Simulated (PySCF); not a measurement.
Constitutional and geometric isomers with formula CH3B3. All species are isolated molecules in the gas phase. One relaxed conformer stands for each flexible species; it need not be the lowest. Strings in code marks are SMILES.

Level of theory: PySCF with PBE0-D3(BJ)/def2-TZVP. All candidates: neutral, multiplicity 1. Delta-SCF ions had no search for a lower state. Excitations are Tamm–Dancoff values on a coarser integration grid. The basis has no diffuse functions, so Rydberg states are missing or too high.

```yaml
HOMO: -8.08 eV
vertical ionisation energy (Delta-SCF): 10.30 eV
S1 excitation (TDA): 3.28 eV
```

Task: Identify which member has these values.
(A) `BC1=BB1`
(B) `CB1B=B1`
(C) `B1B2CB12`
(D) `BB1B=C1`

Result: D, `BB1B=C1`. The others give `CB1B=B1`: -7.11 eV, 9.29 eV, 1.38 eV; `B1B2CB12`: -6.72 eV, 8.90 eV, 0.75 eV; `BC1=BB1`: -7.99 eV, 10.09 eV, 3.87 eV
